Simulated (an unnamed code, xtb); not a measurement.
One start, two levels: HfF2(OH)2, start shape: tetrahedral.

```xyz
7

Hf     0.1356     0.4944     0.1663
F      0.8470     2.0024     1.7536
F     -0.2161     1.5884    -1.8285
O     -1.9054    -0.5207     0.8893
H     -2.5039    -0.7915     0.1756
O      1.8029    -1.1935    -0.1335
H      1.8401    -1.5796    -1.0226
```
Charge 0, spin multiplicity 1.

With GFN2-xTB in xtb the first stationary point (first-order saddle, 50i cm⁻¹; Cs, roughly tetrahedral at Hf, with strongly bent Hf–O–H groups and O–H bonds of 0.97 Å, probably held by the symmetry of the start) lies 281.8 kJ/mol below the start; after following the imaginary mode down by a further 2.39 kJ/mol, the OH groups turn and it reaches a minimum, still a distorted tetrahedron with bent Hf–O–H groups (the bend alone brings H5 within the distance cutoff for a bond to Hf); point group C1.

Problem. What does B3LYP (VWN5)/def2-TZVP with def2 ECPs, restricted as run in the unnamed code give from the same start?

Solution. The same four bonds to Hf, but nearly linear Hf–O–H groups: the first stationary point (minimum) lies 527.8 kJ/mol below the start; the intended bonds are there, in a shape that is tetrahedral; point group C2v.
Distances (Å): Hf1–F2 1.927, Hf1–F3 1.927, Hf1–O4 1.923, Hf1–O6 1.923, O4–H5 0.954, O6–H7 0.954; angles (°): F2–Hf1–F3 108.2, F2–Hf1–O4 109.1, F2–Hf1–O6 109.1, F3–Hf1–O4 109.0, F3–Hf1–O6 109.0, O4–Hf1–O6 112.3, Hf1–O4–H5 172.8, Hf1–O6–H7 172.8. Spin–orbit coupling is left out, which matters for heavy atoms. Bonds are judged by distance (1.2 times the sum of covalent radii, 1.32 for bridging hydrogen, 1.5 where pieces are held stiffly; atoms across a flat four-ring of two O, N, S or halogen bridges, and doubly bridged s-block atoms, are not joined).
